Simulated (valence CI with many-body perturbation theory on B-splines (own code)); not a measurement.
**Forbidden lines of Rf XXXIII**

Level of theory: configuration interaction combined with many-body perturbation theory (CI+MBPT): four valence electrons over a frozen Dirac-Fock core [Xe] 4f14, a basis of 7 s, 7 p, 8 d, 6 f, 4 g, 1 h functions for each j, with the one-electron correlation potential Σ1, the two-electron term Σ2, the three-electron term Σ3, Breit, model QED; selected CI, second order for the rest, scaled by the run's own slope (own B-spline code, finite nucleus).

No measured spectrum was set against this ion. As an estimate, large intervals hold to a few tenths of a per cent, small ones and those within an open d or f shell to about a per cent. The list stops below the first excitations out of the core.

Lines 1 to 50 of 113 in falling wavelength, among levels below 109.44 eV, chosen from the decays that carry over 1 % of a level's rate. Wavelengths and rates use the calculated energies. Weak lines are less certain than strong ones. Lines between different terms over intervals too small for the method are left out, as are lines whose strength nearly cancels. The highest levels of a list are the least certain.

Levels are named by their leading jj configuration (3d3/2^4 stands for four electrons in 3d with j = 3/2), which in mixed levels can hold well under half, so a name can repeat and another be missing. Letters in brackets count levels of one name in rising energy.

| λ vac (nm) | Upper | Lower | Type | A (s⁻¹) | Branch % |
| --- | --- | --- | --- | --- | --- |
| 1417 | (5d3/2^3 5d5/2) J=3 | (5d3/2^3 5d5/2) J=2 | M1 | 3.65e+00 | 21.1 |
| 1116 | (5d3/2^2 5d5/2^2) J=6 | (5d3/2^2 5d5/2^2) J=5 | M1 | 4.85e+00 | 5.2 |
| 818.6 | (5d3/2^3 5d5/2) J=3 | (5d3/2^3 5d5/2) J=4 | M1 | 1.36e+01 | 78.6 |
| 285.3 | (5d3/2^3 5d5/2) J=2 | (5d3/2^3 5d5/2) J=1 | M1 | 5.45e+02 | 55.5 |
| 262.3 | (5d3/2^2 5d5/2^2) J=2 [d] | (5d3/2^2 5d5/2^2) J=2 [c] | M1 | 4.37e+02 | 4.1 |
| 150.7 | (5d3/2^2 5d5/2^2) J=2 [d] | (5d3/2^2 5d5/2^2) J=2 [b] | M1 | 2.61e+02 | 2.4 |
| 135.5 | (5d3/2^2 5d5/2^2) J=4 [c] | (5d3/2^2 5d5/2^2) J=4 [a] | M1 | 5.78e+02 | 1.3 |
| 126.0 | (5d3/2^2 5d5/2^2) J=2 [d] | (5d3/2^2 5d5/2^2) J=1 | M1 | 1.23e+02 | 1.1 |
| 100.7 | (5d3/2^2 5d5/2^2) J=2 [d] | (5d3/2^2 5d5/2^2) J=3 [a] | M1 | 4.82e+02 | 4.5 |
| 85.96 | (5d3/2^2 5d5/2^2) J=0 [b] | (5d3/2^2 5d5/2^2) J=1 | M1 | 7.56e+03 | 15.0 |
| 78.53 | (5d3/2 5d5/2^3) J=3 [a] | (5d3/2^2 5d5/2^2) J=4 [c] | M1 | 4.29e+03 | 1.3 |
| 76.75 | (5d3/2 5d5/2^3) J=1 [b] | (5d3/2^2 5d5/2^2) J=0 [b] | M1 | 1.52e+04 | 6.8 |
| 75.65 | (5d3/2 5d5/2^3) J=2 [a] | (5d3/2^2 5d5/2^2) J=2 [d] | M1 | 3.48e+03 | 1.4 |
| 72.85 | (5d3/2 5d5/2^3) J=3 [b] | (5d3/2^2 5d5/2^2) J=2 [d] | M1 | 5.61e+03 | 3.0 |
| 72.55 | (5d3/2 5d5/2^3) J=3 [a] | (5d3/2^2 5d5/2^2) J=2 [c] | M1 | 3.57e+03 | 1.1 |
| 65.95 | (5d5/2^4) J=4 | (5d3/2 5d5/2^3) J=3 [c] | M1 | 6.13e+03 | 1.5 |
| 63.91 | (5d3/2^2 5d5/2^2) J=2 [a] | (5d3/2^3 5d5/2) J=3 | M1 | 3.71e+03 | 1.6 |
| 61.15 | (5d3/2^2 5d5/2^2) J=2 [a] | (5d3/2^3 5d5/2) J=2 | M1 | 3.68e+04 | 15.8 |
| 60.64 | (5d3/2 5d5/2^3) J=3 [b] | (5d3/2^2 5d5/2^2) J=4 [c] | M1 | 2.01e+03 | 1.1 |
| 60.49 | (5d3/2^2 5d5/2^2) J=4 [a] | (5d3/2^3 5d5/2) J=3 | M1 | 1.44e+04 | 10.5 |
| 60.21 | (5d3/2 5d5/2^3) J=3 [a] | (5d3/2^2 5d5/2^2) J=2 [b] | M1 | 5.01e+03 | 1.6 |
| 59.78 | (5d3/2 5d5/2^3) J=1 [b] | (5d3/2^2 5d5/2^2) J=2 [d] | M1 | 4.02e+04 | 17.9 |
| 59.70 | (5d3/2^2 5d5/2^2) J=3 [a] | (5d3/2^3 5d5/2) J=3 | M1 | 7.93e+04 | 58.0 |
| 59.48 | (5d3/2 5d5/2^3) J=3 [a] | (5d3/2^2 5d5/2^2) J=4 [b] | M1 | 1.17e+04 | 3.7 |
| 59.21 | (5d3/2 5d5/2^3) J=3 [c] | (5d3/2^2 5d5/2^2) J=2 [d] | M1 | 1.45e+04 | 9.0 |
| 58.82 | (5d3/2 5d5/2^3) J=4 [a] | (5d3/2^2 5d5/2^2) J=3 [b] | M1 | 3.25e+03 | 1.1 |
| 58.72 | (5d3/2 5d5/2^3) J=2 [a] | (5d3/2^2 5d5/2^2) J=2 [c] | M1 | 9.04e+03 | 3.6 |
| 58.36 | (5d5/2^4) J=2 | (5d3/2 5d5/2^3) J=3 [c] | M1 | 2.01e+04 | 4.9 |
| 57.29 | (5d3/2^2 5d5/2^2) J=3 [a] | (5d3/2^3 5d5/2) J=2 | M1 | 5.66e+04 | 41.4 |
| 57.01 | (5d3/2 5d5/2^3) J=3 [b] | (5d3/2^2 5d5/2^2) J=2 [c] | M1 | 3.40e+03 | 1.8 |
| 56.44 | (5d3/2 5d5/2^3) J=1 [a] | (5d3/2^2 5d5/2^2) J=2 [b] | M1 | 1.17e+04 | 3.0 |
| 56.33 | (5d3/2^2 5d5/2^2) J=4 [a] | (5d3/2^3 5d5/2) J=4 | M1 | 1.23e+05 | 89.4 |
| 56.24 | (5d3/2 5d5/2^3) J=2 [b] | (5d3/2^2 5d5/2^2) J=2 [d] | M1 | 7.05e+03 | 4.4 |
| 56.18 | (5d3/2^3 5d5/2) J=1 | (5d3/2^4) J=0 | M1 | 1.36e+05 | 100.0 |
| 54.57 | (5d5/2^4) J=4 | (5d3/2 5d5/2^3) J=3 [b] | M1 | 1.90e+04 | 4.8 |
| 54.15 | (5d3/2 5d5/2^3) J=5 | (5d3/2^2 5d5/2^2) J=4 [b] | M1 | 5.90e+04 | 37.0 |
| 53.75 | (5d3/2 5d5/2^3) J=4 [a] | (5d3/2^2 5d5/2^2) J=5 | M1 | 1.25e+04 | 4.4 |
| 52.59 | (5d3/2 5d5/2^3) J=1 [a] | (5d3/2^2 5d5/2^2) J=1 | M1 | 7.50e+04 | 19.2 |
| 52.40 | (5d3/2^2 5d5/2^2) J=5 | (5d3/2^3 5d5/2) J=4 | M1 | 6.81e+04 | 99.8 |
| 51.42 | (5d3/2^2 5d5/2^2) J=1 | (5d3/2^3 5d5/2) J=2 | M1 | 1.28e+05 | 98.9 |
| 51.38 | (5d3/2^2 5d5/2^2) J=3 [b] | (5d3/2^3 5d5/2) J=3 | M1 | 1.94e+04 | 21.7 |
| 51.16 | (5d3/2 5d5/2^3) J=5 | (5d3/2^2 5d5/2^2) J=6 | M1 | 3.02e+04 | 18.9 |
| 50.89 | (5d3/2 5d5/2^3) J=3 [c] | (5d3/2^2 5d5/2^2) J=4 [c] | M1 | 7.34e+04 | 45.6 |
| 50.72 | (5d3/2 5d5/2^3) J=4 [a] | (5d3/2^2 5d5/2^2) J=3 [a] | M1 | 6.69e+04 | 23.4 |
| 50.42 | (5d3/2 5d5/2^3) J=6 | (5d3/2^2 5d5/2^2) J=6 | M1 | 6.06e+04 | 45.4 |
| 50.41 | (5d3/2^2 5d5/2^2) J=4 [b] | (5d3/2^3 5d5/2) J=3 | M1 | 2.75e+04 | 95.7 |
| 50.36 | (5d3/2 5d5/2^3) J=2 [a] | (5d3/2^2 5d5/2^2) J=2 [b] | M1 | 6.56e+04 | 26.4 |
| 50.36 | (5d3/2^2 5d5/2^2) J=2 [a] | (5d3/2^3 5d5/2) J=1 | M1 | 1.92e+05 | 82.5 |
| 50.29 | (5d3/2^2 5d5/2^2) J=0 [a] | (5d3/2^3 5d5/2) J=1 | M1 | 3.18e+05 | 100.0 |
| 50.26 | (5d3/2 5d5/2^3) J=3 [a] | (5d3/2^2 5d5/2^2) J=3 [a] | M1 | 1.09e+05 | 34.3 |

The run behind this took 1.8 min on one thread of Intel Xeon at 2.3 GHz. The host was shared with other jobs.
